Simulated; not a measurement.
Input (CCSDT/def2-SVP):

Input:
```yaml
crystal:
  periodic: [false, false, false]
  atoms:
    - {symbol: Sn, position_ang: [-0.03075112, 0.00813358, 0.01617846]}
    - {symbol: H, position_ang: [-0.52910666, 1.41107011, -1.20943496]}
    - {symbol: H, position_ang: [0.32364120, -1.15571194, -1.27742072]}
    - {symbol: H, position_ang: [0.13402966, -1.30657346, 1.41728878]}
    - {symbol: H, position_ang: [1.60899190, 0.64453646, 0.26064385]}
basis:
  gaussian:
    orbitals: def2-SVP
total_charge: -1
magnetization: {spin_polarized: true, initial_magnetization: 1}
correlation: {method: ccsdt, electrons: outside_noble_gas}
```

Output:

```
Functional definition: HF
integrals: 0.04 GiB planned
982 factors; integrals over basis functions are off by at most 2.4e-7 eV
mean field: 0.15 GiB planned
mean field evaluation 1: about -5865.3533 eV, gradient 8.4e0 eV
mean field evaluation 2: about -5865.4136 eV, gradient 8.4e0 eV
mean field evaluation 4: about -5866.1413 eV, gradient 1.2e0 eV
mean field evaluation 8: about -5866.1713 eV, gradient 8.4e-2 eV
mean field evaluation 16: about -5865.9907 eV, gradient 3.0e0 eV
mean field evaluation 32: about -5862.8701 eV, gradient 2.2e-1 eV
mean field -5866.17159942 eV, -215.5778300447 hartree, gradient 2.6e-6 eV, S^2 0.786845; 1 other end points of the search recorded, 0 dependent functions left out
determinant -5866.17159942 eV, -215.5778300447 hartree, with singles and doubles -5870.00841425 eV, -215.7188303890 hartree
determinant -5862.87518247 eV, -215.4566889561 hartree, with singles and doubles -5866.91689537 eV, -215.6052191658 hartree
9 core orbitals not correlated
reference -5866.17159942 eV, -215.5778300447 hartree; 5, 4 occupied and 32, 33 virtual orbitals, 982 factors
second order -2.96731580 eV of doubles, -0.00000000 eV of singles
coupled cluster: 0.17 GiB planned
cycle   1  -3.56455415 eV  change   -6.0e-1 eV  update   7.0e-2
cycle   2  -3.90118083 eV  change   -3.4e-1 eV  update   3.2e-2
cycle   3  -3.93051857 eV  change   -2.9e-2 eV  update   1.1e-2
cycle   4  -3.93669947 eV  change   -6.2e-3 eV  update   5.4e-3
cycle   5  -3.93608899 eV  change    6.1e-4 eV  update   1.8e-3
cycle   6  -3.93562696 eV  change    4.6e-4 eV  update   8.4e-4
cycle   7  -3.93622457 eV  change   -6.0e-4 eV  update   3.5e-4
cycle   8  -3.93628060 eV  change   -5.6e-5 eV  update   1.2e-4
cycle   9  -3.93620206 eV  change    7.9e-5 eV  update   5.0e-5
cycle  10  -3.93620248 eV  change   -4.2e-7 eV  update   2.0e-5
cycle  11  -3.93621071 eV  change   -8.2e-6 eV  update   8.3e-6
cycle  12  -3.93621188 eV  change   -1.2e-6 eV  update   3.2e-6
cycle  13  -3.93620968 eV  change    2.2e-6 eV  update   1.6e-6
cycle  14  -3.93620794 eV  change    1.7e-6 eV  update   7.3e-7
cycle  15  -3.93620793 eV  change    2.4e-9 eV  update   3.0e-7
Total energy: -5870.10780735 eV, -215.7224830182 hartree
```
